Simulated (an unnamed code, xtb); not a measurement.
# C3H5NOSi: 10 structures ranked

10 gas-phase structures of C3H5NOSi, from a drawn sample of its isomers (lower ones may exist). Each was relaxed with GFN2-xTB; where two conformers were screened, the lower at r2SCAN-D4/def2-SVP is listed:

A. `N#C/C=C\O[SiH3]`, a singlet
B. `[SiH3]c1ccno1`, a singlet
C. `[H]/N=C\C1=C[SiH2]O1`, a singlet
D. `[SiH3]c1cnoc1`, a singlet
E. `C#CC(=O)N[SiH3]`, a singlet
F. `N#C/C=C/[SiH2]O`, a singlet
G. `[H]/N=C/C1=C[SiH2]O1`, a singlet
H. `[SiH3]c1ccon1`, a singlet
I. `[SiH3]c1ncco1`, a singlet
J. `C=C(C#N)O[SiH3]`, a singlet

**Question.** Make a reasoned guess at their ranking by r2SCAN-D4/def2-SVP single-point energy.

**Answer.** Calculated order at r2SCAN-D4/def2-SVP: F (0.0), I (10.9), A (11.3), J (15.7), C (22.4), G (25.3), E (25.5), D (33.2), B (33.7), H (34.5) kcal/mol. Less than 1 kcal/mol parts I and A; G and E; D and B; B and H, so the order within those pairs means little.

Energies above the lowest of each column, in kcal/mol; the last columns are at B3LYP-D3(BJ)/def2-SVP geometries and were run for some of them only (a dash: not run or not comparable):

| structure | GFN2-xTB | HF/STO-3G | r2SCAN-D4/def2-SVP | B3LYP-D3(BJ)/def2-SVP | CCSD(T)/def2-SVP + ΔMP2/def2-TZVPP |
| --- | --- | --- | --- | --- | --- |
| F | 11.6 | 23.0 | 0.0 | 0.0 | 0.0 |
| I | 0.0 | 0.0 | 10.9 | 15.9 | – |
| A | 1.7 | 22.1 | 11.3 | 9.3 | 16.2 |
| J | 4.2 | 27.0 | 15.7 | 13.2 | – |
| C | 27.0 | 47.5 | 22.4 | – | – |
| G | 28.4 | 50.2 | 25.3 | – | – |
| E | 19.0 | 53.4 | 25.5 | – | – |
| D | 27.5 | 13.7 | 33.2 | – | – |
| B | 26.3 | 12.2 | 33.7 | – | – |
| H | 28.6 | 13.2 | 34.5 | – | – |

CCSD(T)/def2-SVP + ΔMP2/def2-TZVPP puts F lowest of those it was run on; GFN2-xTB picks I, HF/STO-3G picks I. Some further structures that were screened fall inside this span and aren't listed. Flexible structures stand in one conformer each, not always the lowest. A keeps a small imaginary mode. Frequencies (GFN2-xTB) were run for A, F alone. The ΔMP2 step shifts differences by up to 4.6 kcal/mol, which makes them less sure. ΔMP2 is the change of the MP2 energy from the smaller to the larger basis.

Over these structures GFN2-xTB departs from r2SCAN-D4/def2-SVP by 6.2 kcal/mol on average once a common shift is removed. The r2SCAN-D4/def2-SVP energy: about 2.2 s on a shared host (unnamed code).

Hardware for the timed runs behind this: 2 threads of Arm Neoverse V1. The machines were shared, and the unnamed code was a development build.
